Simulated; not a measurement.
Calculated with an electronic-structure code (gas phase, PBE0-D4/def2-TZVP geometries, no zero-point term in ΔE). CCSD(T)/CBS adds triple-zeta CCSD(T) − MP2 to the extrapolated MP2 energy (def2 sets, frozen cores). This one scheme is used for every species. DFT in def2-TZVPP. B3LYP here is the variant with VWN-RPA as its local correlation; programs differ in this. Each species was taken in one conformer, which may not be the lowest.

Reaction (ligand exchange at a B–O bond): `FC(F)(F)OB(Cl)Cl` + H₂S → `SB(Cl)Cl` + `OC(F)(F)F`

| level | ΔE (kJ/mol) |
| --- | --- |
| PBE-D4 | 17.4 |
| B97M-V | 30.7 |
| B3LYP-D4 | 30.5 |
| r2SCANh-D4 | 26.0 |
| BHLYP-D4 | 34.8 |
| BHLYP | 34.2 |
| CAM-B3LYP | 34.7 |
| MP2/def2-QZVPP | 22.7 |

What does CCSD(T)/CBS give? (Estimate.)

The program gave: +27.6 kJ/mol. The listed levels differ from it by -10.2, 3.1, 2.9, -1.6, 7.2, 6.6, 7.1, -4.9 kJ/mol.

Largest T1 diagnostic among the species: 0.012.

From PBE to PBE0 (25 % exact exchange), in def2-TZVPP and without D4, ΔE moves by +3.4 kJ/mol. Leaving LDA and LC-ωPBE aside and taking each functional with its dispersion term where it has one, the values, not all of them listed here, spread over 19.0 kJ/mol, from revPBE-D4 to CAM-B3LYP-D4. LDA lies +8.2 kJ/mol from PBE without D4.

CCSD(T)/CBS has its own doubt, a few kJ/mol and more with outer-core shells, so smaller differences from it don't rank the levels.

Wall times of runs on species here (3 to 8 atoms): revPBE-D4/def2-TZVPP single point (4 runs), 0.15 to 3.1 s each; PBE0-D4/def2-TZVP vibrational analysis (4 runs), 2.9 s to 4.4 min each. They ran on 2 to 4 threads of Arm Neoverse V1 (where recorded). Some hosts were shared, so the times are rough. The program was a development build.
